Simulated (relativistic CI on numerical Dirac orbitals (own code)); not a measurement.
## Line list: Electric-dipole lines, Rf⁴⁸⁺

These numbers are calculated, not measured: Dirac-Coulomb-Breit CI, KLI orbitals optimised for each configuration, a model potential for QED, unscaled Slater integrals (own radial code, finite nucleus).

Configurations in the expansion (outside the closed core [Ar] 3d10): 4s²4p⁶4d¹⁰4f¹⁰, 4s²4p⁶4d⁹4f¹¹, 4s²4p⁶4d¹⁰4f⁹5s, 4s²4p⁶4d⁸4f¹², 4s²4p⁵4d¹⁰4f¹¹, 4s²4p⁶4d¹⁰4f⁸5s², 4s²4p⁶4d¹⁰4f⁹5p, 4s²4p⁶4d¹⁰4f⁸5s5p, 4s²4p⁶4d⁹4f¹⁰5s, 4s²4p⁴4d¹⁰4f¹², 4s4p⁶4d¹⁰4f¹¹, 4s²4p⁵4d⁹4f¹², 4p⁶4d¹⁰4f¹², 4s4p⁶4d⁹4f¹², 4p⁶4d¹⁰4f¹¹5s, 4p⁶4d¹⁰4f¹¹5p, 4p⁶4d¹⁰4f¹⁰5s². Levels of other configurations are missing.

| λ vac (nm) | Lower | Upper | A (s⁻¹) | gf | Branching (%) |
| --- | --- | --- | --- | --- | --- |
| 2.6441 | 4s²4p⁶4d¹⁰4f¹⁰ ⁵I8 [1] | 4s²4p⁶4d⁹4f¹¹ ⁵H°7 [301] | 6.10e+12 | 9.58e+00 | 92.4 |
| 2.6570 | 4s²4p⁶4d¹⁰4f¹⁰ ⁵I8 [1] | 4s²4p⁶4d⁹4f¹¹ ³I°7 [278] | 4.76e+11 | 7.55e-01 | 36.7 |
| 2.6639 | 4s²4p⁶4d¹⁰4f¹⁰ ³G5 [2] | 4s²4p⁶4d⁹4f¹¹ ³F°4 [322] | 1.55e+12 | 1.48e+00 | 43.0 |
| 2.6684 | 4s²4p⁶4d¹⁰4f¹⁰ ³H6 [4] | 4s²4p⁶4d⁹4f¹¹ ³G°5 [353] | 5.03e+12 | 5.91e+00 | 84.8 |
| 2.6727 | 4s²4p⁶4d¹⁰4f¹⁰ ³F4 [6] | 4s²4p⁶4d⁹4f¹¹ ³D°3 [369] | 1.43e+12 | 1.08e+00 | 39.2 |
| 2.6923 | 4s²4p⁶4d¹⁰4f¹⁰ ³D2 [3] | 4s²4p⁶4d⁹4f¹¹ ³P°2 [300] | 1.58e+12 | 8.60e-01 | 39.2 |
| 2.6937 | 4s²4p⁶4d¹⁰4f¹⁰ ³F4 [5] | 4s²4p⁶4d⁹4f¹¹ ³D°3 [335] | 3.22e+12 | 2.45e+00 | 69.8 |
| 2.6992 | 4s²4p⁶4d¹⁰4f¹⁰ ³F4 [6] | 4s²4p⁶4d⁹4f¹¹ ³D°3 [335] | 1.24e+12 | 9.49e-01 | 26.9 |
| 2.7028 | 4s²4p⁶4d¹⁰4f¹⁰ ³G5 [2] | 4s²4p⁶4d⁹4f¹¹ ³G°5 [274] | 6.47e+11 | 7.79e-01 | 57.0 |
| 2.7088 | 4s²4p⁶4d¹⁰4f¹⁰ ³G5 [2] | 4s²4p⁶4d⁹4f¹¹ ³F°4 [265] | 3.06e+12 | 3.03e+00 | 68.9 |
| 2.7089 | 4s²4p⁶4d¹⁰4f¹⁰ ³F4 [6] | 4s²4p⁶4d⁹4f¹¹ ³F°4 [322] | 1.34e+12 | 1.32e+00 | 37.1 |
| 2.7166 | 4s²4p⁶4d¹⁰4f¹⁰ ³G5 [2] | 4s²4p⁶4d⁹4f¹¹ ³G°5 [253] | 1.62e+12 | 1.97e+00 | 69.0 |
| 2.7328 | 4s²4p⁶4d¹⁰4f¹⁰ ³D2 [3] | 4s²4p⁶4d⁹4f¹¹ ³D°1 [239] | 3.41e+12 | 1.15e+00 | 95.9 |
| 2.7398 | 4s²4p⁶4d¹⁰4f¹⁰ ³H6 [4] | 4s²4p⁶4d⁹4f¹¹ ³H°6 [263] | 3.24e+12 | 4.74e+00 | 93.6 |
| 2.7503 | 4s²4p⁶4d¹⁰4f¹⁰ ³D2 [3] | 4s²4p⁶4d⁹4f¹¹ ³D°2 [218] | 1.60e+12 | 9.09e-01 | 77.4 |
| 2.7554 | 4s²4p⁶4d¹⁰4f¹⁰ ³F4 [6] | 4s²4p⁶4d⁹4f¹¹ ³F°4 [265] | 1.27e+12 | 1.30e+00 | 28.7 |
| 2.7607 | 4s²4p⁶4d¹⁰4f¹⁰ ⁵I8 [1] | 4s²4p⁶4d⁹4f¹¹ ⁵I°8 [180] | 3.64e+12 | 7.06e+00 | 99.3 |
| 2.7669 | 4s²4p⁶4d¹⁰4f¹⁰ ¹D2 [7] | 4s²4p⁶4d⁹4f¹¹ ³P°2 [300] | 2.22e+12 | 1.28e+00 | 55.1 |
| 2.7758 | 4s²4p⁶4d¹⁰4f¹⁰ ⁵G5 [18] | 4s²4p⁶4d⁹4f¹¹ ⁵G°5 [387] | 1.35e+12 | 1.71e+00 | 67.2 |
| 2.7857 | 4s²4p⁶4d¹⁰4f¹⁰ ⁵F5 [10] | 4s²4p⁶4d⁹4f¹¹ ³H°5 [346] | 1.06e+12 | 1.36e+00 | 50.2 |
| 2.7885 | 4s²4p⁶4d¹⁰4f¹⁰ ³M10 [20] | 4s²4p⁶4d⁹4f¹¹ ³M°10 [384] | 2.25e+12 | 5.52e+00 | 97.0 |
| 2.7923 | 4s²4p⁶4d¹⁰4f¹⁰ ³F4 [5] | 4s²4p⁶4d⁹4f¹¹ ³F°4 [213] | 1.60e+12 | 1.69e+00 | 81.9 |
| 2.7934 | 4s²4p⁶4d¹⁰4f¹⁰ ⁵I7 [8] | 4s²4p⁶4d⁹4f¹¹ ⁵I°7 [291] | 9.29e+11 | 1.63e+00 | 61.4 |
| 2.8018 | 4s²4p⁶4d¹⁰4f¹⁰ ³D2 [3] | 4s²4p⁶4d⁹4f¹¹ ³F°3 [183] | 2.21e+12 | 1.82e+00 | 89.1 |
| 2.8273 | 4s²4p⁶4d¹⁰4f¹⁰ ⁵I8 [9] | 4s²4p⁶4d⁹4f¹¹ ³K°8 [276] | 1.01e+12 | 2.06e+00 | 70.7 |
| 2.8391 | 4s²4p⁶4d¹⁰4f¹⁰ ³L9 [16] | 4s²4p⁶4d⁹4f¹¹ ³L°9 [303] | 8.03e+11 | 1.84e+00 | 68.7 |
| 2.8667 | 4s²4p⁶4d¹⁰4f¹⁰ ³G5 [2] | 4s²4p⁶4d⁹4f¹¹ ³H°6 [149] | 7.94e+11 | 1.27e+00 | 90.2 |
| 2.8781 | 4s²4p⁶4d¹⁰4f¹⁰ ³F4 [6] | 4s²4p⁶4d⁹4f¹¹ ³G°5 [173] | 6.56e+11 | 8.95e-01 | 55.4 |
| 2.8805 | 4s²4p⁶4d¹⁰4f¹⁰ ⁵I8 [1] | 4s²4p⁶4d⁹4f¹¹ ⁵K°9 [123] | 4.48e+11 | 1.06e+00 | 91.6 |
| 2.8835 | 4s²4p⁶4d¹⁰4f¹⁰ ³H6 [4] | 4s²4p⁶4d⁹4f¹¹ ³I°7 [158] | 5.99e+11 | 1.12e+00 | 92.6 |

Terms are leading LS components. Brackets give the number of a level in order of energy, since labels repeat. The list gives strong lines, with weight on those to low levels, without lines whose two gauges differ by over a factor of 2.5, among the lowest 400 of 9932 levels, so that lines to higher ones, which can be the strongest, are missing. Levels whose partners in the same complex of configurations lie outside the list can be far off, and so can their lines. Rates are taken at the computed energies, electric ones in the length gauge.

At this charge energies of transitions that change n are usually good to better than 1 %, and those within a shell (Δn = 0) to a few per cent.

LS names give the leading component of a level, which can be under half, so a name can repeat, a term be missing and a line seem to break the LS rules.

Time and hardware: the calculation behind this took 22 s of wall time on one thread (processor not recorded).
